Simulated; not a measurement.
The same redistribution along the group Mg, Zn, Cd.

Calculated with an electronic-structure code (gas phase, PBE0-D4/def2-TZVP geometries, no zero-point term in ΔE). CBS: MP2 limit from def2 TZ/QZ plus the TZ coupled-cluster correction, frozen cores. DFT in def2-TZVPP. Elements past krypton have def2 core potentials. For Cd, Ge, Mg outer-core shells are correlated without core-valence functions, which leaves a few kJ/mol of doubt a bond. Scalar relativity is left out up to krypton. Each species was taken in one conformer, which may not be the lowest.

```
                                                           reaction  r2SCAN-D4 (eV)  ωB97M-V (eV)  CCSD(T)/CBS(def2) (eV)
`C[S][Mg][Cl]` + `C[S][Ge][NH2]` → `C[S][Mg][S]C` + `[NH2][Ge][Cl]`            0.58          0.52                    0.55
`C[S][Zn][Cl]` + `C[S][Ge][NH2]` → `C[S][Zn][S]C` + `[NH2][Ge][Cl]`            0.16          0.13                    0.20
`C[S][Cd][Cl]` + `C[S][Ge][NH2]` → `C[S][Cd][S]C` + `[NH2][Ge][Cl]`            0.11          0.09                    0.13
```

Largest T1 diagnostic: 0.014, for `C[S][Ge][NH2]`.

Wall-clock times of runs on species here: PBE0-D4/def2-TZVP vibrational analysis (6 runs), 24 s to 3.4 min each. They ran on 2 to 4 threads of various AMD EPYC and Intel Xeon processors (where recorded), plus one NVIDIA H100 GPU for one of the runs. Some shared hosts and GPUs; development build.
